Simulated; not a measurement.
Harmonic vibrations of CH$_{7}$HfNO$_{3}$, SMILES `C[O][Hf]([NH2])([OH])[OH]` by finite differences.

```yaml
crystal:
  periodic: [false, false, false]
  atoms:
    - {symbol: C, position_ang: [-0.126250, -2.063141, -1.257129]}
    - {symbol: O, position_ang: [-0.090932, -0.746042, -0.831244]}
    - {symbol: Hf, position_ang: [0.029174, 0.877699, 0.199055]}
    - {symbol: N, position_ang: [0.173790, 0.446730, 2.193098]}
    - {symbol: O, position_ang: [1.654936, 1.808389, -0.291354]}
    - {symbol: O, position_ang: [-1.606252, 1.888000, -0.046054]}
    - {symbol: H, position_ang: [-1.046787, -2.264381, -1.817867]}
    - {symbol: H, position_ang: [0.724135, -2.282003, -1.913870]}
    - {symbol: H, position_ang: [-0.087204, -2.755477, -0.407489]}
    - {symbol: H, position_ang: [1.034341, 0.327884, 2.707597]}
    - {symbol: H, position_ang: [-0.601821, 0.350322, 2.832275]}
    - {symbol: H, position_ang: [2.312441, 2.208240, -0.849662]}
    - {symbol: H, position_ang: [-2.369561, 2.203760, -0.517338]}
basis:
  gaussian: {orbitals: def2-TZVP}
hamiltonian: {xc: pbe0, dispersion: d4}
phonons: {temperatures: {t_min: 298.15, t_max: 900, t_step: 200}}
```

```sh
$ dft run in.yaml --threads 2 --pin off --events-out ev --progress --plain --backend cuda
```

Shortened log:

```
Functional definition: PBE0
mean field -10089.00502553 eV, -370.7640961149 hartree, gradient 4.7e-5 eV, S^2 0.000000; 0 other end points of the search recorded, 0 dependent functions left out
mean field -10089.00485042 eV, -370.7640896798 hartree, gradient 2.4e-6 eV, S^2 0.000000; 0 other end points of the search recorded, 0 dependent functions left out
mean field -10089.00485984 eV, -370.7640900259 hartree, gradient 2.4e-6 eV, S^2 0.000000; 0 other end points of the search recorded, 0 dependent functions left out
mean field -10089.00483307 eV, -370.7640890422 hartree, gradient 2.4e-6 eV, S^2 0.000000; 0 other end points of the search recorded, 0 dependent functions left out
mean field -10089.00491445 eV, -370.7640920328 hartree, gradient 2.4e-6 eV, S^2 0.000000; 0 other end points of the search recorded, 0 dependent functions left out
mean field -10089.00483545 eV, -370.7640891299 hartree, gradient 2.4e-6 eV, S^2 0.000000; 0 other end points of the search recorded, 0 dependent functions left out
mean field -10089.00487825 eV, -370.7640907025 hartree, gradient 2.4e-6 eV, S^2 0.000000; 0 other end points of the search recorded, 0 dependent functions left out
mean field -10089.00500868 eV, -370.7640954957 hartree, gradient 2.4e-6 eV, S^2 0.000000; 0 other end points of the search recorded, 0 dependent functions left out
mean field -10089.00500585 eV, -370.7640953917 hartree, gradient 2.4e-6 eV, S^2 0.000000; 0 other end points of the search recorded, 0 dependent functions left out
mean field -10089.00482041 eV, -370.7640885769 hartree, gradient 2.4e-6 eV, S^2 0.000000; 0 other end points of the search recorded, 0 dependent functions left out
mean field -10089.00490119 eV, -370.7640915456 hartree, gradient 2.4e-6 eV, S^2 0.000000; 0 other end points of the search recorded, 0 dependent functions left out
mean field -10089.00495048 eV, -370.7640933570 hartree, gradient 2.4e-6 eV, S^2 0.000000; 0 other end points of the search recorded, 0 dependent functions left out
mean field -10089.00500717 eV, -370.7640954402 hartree, gradient 2.4e-6 eV, S^2 0.000000; 0 other end points of the search recorded, 0 dependent functions left out
mean field -10089.00489219 eV, -370.7640912150 hartree, gradient 2.4e-6 eV, S^2 0.000000; 0 other end points of the search recorded, 0 dependent functions left out
mean field -10089.00489049 eV, -370.7640911523 hartree, gradient 2.4e-6 eV, S^2 0.000000; 0 other end points of the search recorded, 0 dependent functions left out
mean field -10089.00491983 eV, -370.7640922305 hartree, gradient 2.4e-6 eV, S^2 0.000000; 0 other end points of the search recorded, 0 dependent functions left out
mean field -10089.00489350 eV, -370.7640912629 hartree, gradient 2.4e-6 eV, S^2 0.000000; 0 other end points of the search recorded, 0 dependent functions left out
mean field -10089.00491289 eV, -370.7640919755 hartree, gradient 2.4e-6 eV, S^2 0.000000; 0 other end points of the search recorded, 0 dependent functions left out
mean field -10089.00491821 eV, -370.7640921712 hartree, gradient 2.4e-6 eV, S^2 0.000000; 0 other end points of the search recorded, 0 dependent functions left out
mean field -10089.00483214 eV, -370.7640890079 hartree, gradient 2.4e-6 eV, S^2 0.000000; 0 other end points of the search recorded, 0 dependent functions left out
mean field -10089.00483777 eV, -370.7640892151 hartree, gradient 2.4e-6 eV, S^2 0.000000; 0 other end points of the search recorded, 0 dependent functions left out
mean field -10089.00501208 eV, -370.7640956209 hartree, gradient 2.4e-6 eV, S^2 0.000000; 0 other end points of the search recorded, 0 dependent functions left out
mean field -10089.00501177 eV, -370.7640956095 hartree, gradient 2.4e-6 eV, S^2 0.000000; 0 other end points of the search recorded, 0 dependent functions left out
mean field -10089.00490987 eV, -370.7640918647 hartree, gradient 2.4e-6 eV, S^2 0.000000; 0 other end points of the search recorded, 0 dependent functions left out
mean field -10089.00480585 eV, -370.7640880420 hartree, gradient 2.4e-6 eV, S^2 0.000000; 0 other end points of the search recorded, 0 dependent functions left out
mean field -10089.00492699 eV, -370.7640924938 hartree, gradient 2.4e-6 eV, S^2 0.000000; 0 other end points of the search recorded, 0 dependent functions left out
mean field -10089.00484768 eV, -370.7640895793 hartree, gradient 2.4e-6 eV, S^2 0.000000; 0 other end points of the search recorded, 0 dependent functions left out
mean field -10089.00500401 eV, -370.7640953243 hartree, gradient 2.4e-6 eV, S^2 0.000000; 0 other end points of the search recorded, 0 dependent functions left out
mean field -10089.00494429 eV, -370.7640931296 hartree, gradient 2.4e-6 eV, S^2 0.000000; 0 other end points of the search recorded, 0 dependent functions left out
mean field -10089.00494849 eV, -370.7640932839 hartree, gradient 2.4e-6 eV, S^2 0.000000; 0 other end points of the search recorded, 0 dependent functions left out
mean field -10089.00496126 eV, -370.7640937533 hartree, gradient 2.4e-6 eV, S^2 0.000000; 0 other end points of the search recorded, 0 dependent functions left out
mean field -10089.00481973 eV, -370.7640885520 hartree, gradient 2.4e-6 eV, S^2 0.000000; 0 other end points of the search recorded, 0 dependent functions left out
mean field -10089.00489376 eV, -370.7640912724 hartree, gradient 2.4e-6 eV, S^2 0.000000; 0 other end points of the search recorded, 0 dependent functions left out
mean field -10089.00501678 eV, -370.7640957936 hartree, gradient 2.4e-6 eV, S^2 0.000000; 0 other end points of the search recorded, 0 dependent functions left out
[...]
mean field -10089.00500762 eV, -370.7640954569 hartree, gradient 2.4e-6 eV, S^2 0.000000; 0 other end points of the search recorded, 0 dependent functions left out
mean field -10089.00498563 eV, -370.7640946489 hartree, gradient 2.4e-6 eV, S^2 0.000000; 0 other end points of the search recorded, 0 dependent functions left out
mean field -10089.00497605 eV, -370.7640942967 hartree, gradient 2.4e-6 eV, S^2 0.000000; 0 other end points of the search recorded, 0 dependent functions left out
mean field -10089.00501081 eV, -370.7640955739 hartree, gradient 2.4e-6 eV, S^2 0.000000; 0 other end points of the search recorded, 0 dependent functions left out
mean field -10089.00501185 eV, -370.7640956121 hartree, gradient 2.4e-6 eV, S^2 0.000000; 0 other end points of the search recorded, 0 dependent functions left out
mean field -10089.00497711 eV, -370.7640943356 hartree, gradient 2.4e-6 eV, S^2 0.000000; 0 other end points of the search recorded, 0 dependent functions left out
mean field -10089.00497530 eV, -370.7640942689 hartree, gradient 2.4e-6 eV, S^2 0.000000; 0 other end points of the search recorded, 0 dependent functions left out
mean field -10089.00494194 eV, -370.7640930431 hartree, gradient 2.4e-6 eV, S^2 0.000000; 0 other end points of the search recorded, 0 dependent functions left out
mean field -10089.00497223 eV, -370.7640941563 hartree, gradient 2.4e-6 eV, S^2 0.000000; 0 other end points of the search recorded, 0 dependent functions left out
mean field -10089.00493246 eV, -370.7640926949 hartree, gradient 2.4e-6 eV, S^2 0.000000; 0 other end points of the search recorded, 0 dependent functions left out
mean field -10089.00490104 eV, -370.7640915402 hartree, gradient 2.4e-6 eV, S^2 0.000000; 0 other end points of the search recorded, 0 dependent functions left out
mean field -10089.00501947 eV, -370.7640958925 hartree, gradient 2.4e-6 eV, S^2 0.000000; 0 other end points of the search recorded, 0 dependent functions left out
mean field -10089.00502531 eV, -370.7640961068 hartree, gradient 2.4e-6 eV, S^2 0.000000; 0 other end points of the search recorded, 0 dependent functions left out
mean field -10089.00499612 eV, -370.7640950343 hartree, gradient 2.4e-6 eV, S^2 0.000000; 0 other end points of the search recorded, 0 dependent functions left out
mean field -10089.00496443 eV, -370.7640938698 hartree, gradient 2.4e-6 eV, S^2 0.000000; 0 other end points of the search recorded, 0 dependent functions left out
mean field -10089.00492362 eV, -370.7640923698 hartree, gradient 2.4e-6 eV, S^2 0.000000; 0 other end points of the search recorded, 0 dependent functions left out
mean field -10089.00494455 eV, -370.7640931389 hartree, gradient 2.4e-6 eV, S^2 0.000000; 0 other end points of the search recorded, 0 dependent functions left out
mean field -10089.00502025 eV, -370.7640959209 hartree, gradient 2.4e-6 eV, S^2 0.000000; 0 other end points of the search recorded, 0 dependent functions left out
mean field -10089.00502572 eV, -370.7640961222 hartree, gradient 2.4e-6 eV, S^2 0.000000; 0 other end points of the search recorded, 0 dependent functions left out
mean field -10089.00498081 eV, -370.7640944717 hartree, gradient 2.4e-6 eV, S^2 0.000000; 0 other end points of the search recorded, 0 dependent functions left out
mean field -10089.00494392 eV, -370.7640931157 hartree, gradient 2.4e-6 eV, S^2 0.000000; 0 other end points of the search recorded, 0 dependent functions left out
mean field -10089.00495462 eV, -370.7640935092 hartree, gradient 2.4e-6 eV, S^2 0.000000; 0 other end points of the search recorded, 0 dependent functions left out
mean field -10089.00492505 eV, -370.7640924226 hartree, gradient 2.4e-6 eV, S^2 0.000000; 0 other end points of the search recorded, 0 dependent functions left out
mean field -10089.00500278 eV, -370.7640952789 hartree, gradient 2.4e-6 eV, S^2 0.000000; 0 other end points of the search recorded, 0 dependent functions left out
mean field -10089.00498500 eV, -370.7640946256 hartree, gradient 2.4e-6 eV, S^2 0.000000; 0 other end points of the search recorded, 0 dependent functions left out
mean field -10089.00495198 eV, -370.7640934121 hartree, gradient 2.4e-6 eV, S^2 0.000000; 0 other end points of the search recorded, 0 dependent functions left out
mean field -10089.00497852 eV, -370.7640943874 hartree, gradient 2.4e-6 eV, S^2 0.000000; 0 other end points of the search recorded, 0 dependent functions left out
mean field -10089.00489425 eV, -370.7640912907 hartree, gradient 2.4e-6 eV, S^2 0.000000; 0 other end points of the search recorded, 0 dependent functions left out
mean field -10089.00492811 eV, -370.7640925349 hartree, gradient 2.4e-6 eV, S^2 0.000000; 0 other end points of the search recorded, 0 dependent functions left out
mean field -10089.00501327 eV, -370.7640956644 hartree, gradient 2.4e-6 eV, S^2 0.000000; 0 other end points of the search recorded, 0 dependent functions left out
mean field -10089.00499742 eV, -370.7640950820 hartree, gradient 2.4e-6 eV, S^2 0.000000; 0 other end points of the search recorded, 0 dependent functions left out
mean field -10089.00497265 eV, -370.7640941717 hartree, gradient 2.4e-6 eV, S^2 0.000000; 0 other end points of the search recorded, 0 dependent functions left out
mean field -10089.00499269 eV, -370.7640949081 hartree, gradient 2.4e-6 eV, S^2 0.000000; 0 other end points of the search recorded, 0 dependent functions left out
Total energy: -10089.20199669 eV, -370.7713346714 hartree
Atom 0 at    -0.126250    -2.063141    -1.257129 Å, force    -0.001254    -0.003240    -0.001913 eV/Å
Atom 1 at    -0.090932    -0.746042    -0.831244 Å, force     0.001906    -0.000254     0.001003 eV/Å
Atom 2 at     0.029174     0.877699     0.199055 Å, force     0.000333    -0.001595    -0.001251 eV/Å
Atom 3 at     0.173790     0.446730     2.193098 Å, force    -0.002621     0.000648     0.000286 eV/Å
Atom 4 at     1.654936     1.808389    -0.291354 Å, force     0.000425     0.000696    -0.000096 eV/Å
Atom 5 at    -1.606252     1.888000    -0.046054 Å, force    -0.000080     0.000331     0.001155 eV/Å
Atom 6 at    -1.046787    -2.264381    -1.817867 Å, force     0.004914     0.000281     0.002619 eV/Å
Atom 7 at     0.724135    -2.282003    -1.913870 Å, force    -0.004613     0.000846     0.003130 eV/Å
Atom 8 at    -0.087204    -2.755477    -0.407489 Å, force    -0.000023     0.002918    -0.004426 eV/Å
Atom 9 at     1.034341     0.327884     2.707597 Å, force    -0.000223    -0.000012     0.000025 eV/Å
Atom 10 at    -0.601821     0.350322     2.832275 Å, force     0.001270    -0.000099     0.000141 eV/Å
Atom 11 at     2.312441     2.208240    -0.849662 Å, force    -0.000227    -0.000384    -0.000516 eV/Å
Atom 12 at    -2.369561     2.203760    -0.517338 Å, force     0.000193    -0.000136    -0.000157 eV/Å
Dipole moment:    -0.022282    -0.056176    -0.178413 e Å
Vibrations: 36.17 62.81 66.63 79.27 127.51 150.86 162.62 186.79 192.34 214.60 233.56 260.46 292.73 406.49 490.36 507.33 613.31 667.27 683.15 1182.93 1185.89 1236.45 1479.28 1492.07 1492.41 1545.78 2999.80 3063.81 3064.67 3574.25 3665.26 4021.31 4025.85 cm⁻¹, zero-point energy 2.446457 eV
```

Hardware: 2 threads of an AMD EPYC 7R13 on a shared host and a share of an NVIDIA H100 80 GB. Wall time 2.5 min, peak host memory 0.87 GiB.
